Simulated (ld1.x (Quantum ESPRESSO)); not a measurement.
# PBE TM dataset for hydrogen (H), scalar-relativistic all-electron reference.

- Element: H
- Generator: ld1.x (Quantum ESPRESSO) 7.5
- Type: norm-conserving Troullier–Martins (Kleinman–Bylander form)
- Functional: PBE
- Relativity: scalar-relativistic
- Frozen core: none
- Valence charge: 1
- Reference configuration: 1s1
- Partial waves: 2p channel at 0.15 Ry: rc 0.90 bohr; 1s (bound): rc 0.90 bohr
- Local potential: the s channel
- Core correction: none

All-electron outer shells of the reference configuration (PBE, scalar-relativistic, ld1.x):

```tsv
shell	level (eV)	outermost node (bohr)	outermost maximum (bohr)
1s	-6.49	–	1.03
```

Does the generator finish with these settings?

Yes, a potential is produced and its reference levels are reproduced.

Estimate the cutoffs (Ry, on a coarse ladder) from which the occupation-weighted sum of valence levels, in a spherical-Bessel basis at the reference potential, stays within 10 and 1 mRy of its value at 400 Ry.

30 Ry and 55 Ry.

What does a ghost test show?

No extra level below or beside the all-electron valence levels (p, s, d, f tested).

Time and hardware: the run behind this took 0.2 s on one thread (processor not recorded).
